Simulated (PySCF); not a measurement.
**Successive ionisation energies of californium**

Calculated with PySCF 2.14, two-component X2C-1e (Gaussian nucleus, no Breit or QED terms), each ion in its own even-tempered basis; GMP2 freezes the deep shells of the larger ions and drops the highest virtual spinors; eV.

| ion | configuration | GHF (spin-free) | GHF (screened spin-orbit) | GMP2 (screened spin-orbit) | NIST | kind |
| --- | --- | --- | --- | --- | --- | --- |
| Cf(76+) | [Ar] 3d4 | 9997.8 | 10146.6 | 10147.5 | 10140 ± 110 | theoretical |
| Cf(77+) | [Ar] 3d3 | 10194.2 | 10340.4 | 10341.3 | 10330 ± 120 | theoretical |
| Cf(78+) | [Ar] 3d2 | 10392.0 | 10553.2 | 10553.1 | 10550 ± 120 | theoretical |
| Cf(79+) | [Ar] 3d1 | 10579.0 | 10750.1 | 10749.8 | 10740 ± 140 | theoretical |
| Cf(80+) | [Ar] | 11674.0 | 11305.0 | 11306.2 | 11300 ± 150 | theoretical |
| Cf(81+) | [Ne] 3s2 3p5 | 11842.6 | 11475.0 | 11476.4 | 11470 ± 160 | theoretical |
| Cf(82+) | [Ne] 3s2 3p4 | 12012.2 | 11660.7 | 11661.6 | 11650 ± 170 | theoretical |
| Cf(83+) | [Ne] 3s2 3p3 | 12238.7 | 11832.9 | 11833.9 | 11820 ± 190 | theoretical |
| Cf(84+) | [Ne] 3s2 3p2 | 12410.2 | 13467.8 | 13469.6 | 13450 ± 200 | theoretical |
| Cf(85+) | [Ne] 3s2 3p1 | 12583.1 | 13678.3 | 13678.0 | 13660 ± 220 | theoretical |
| Cf(86+) | [Ne] 3s2 | 14106.6 | 14102.5 | 14106.6 | 14080 ± 240 | theoretical |
| Cf(87+) | [Ne] 3s1 | 14303.2 | 14299.1 | 14300.0 | 14280 ± 250 | theoretical |
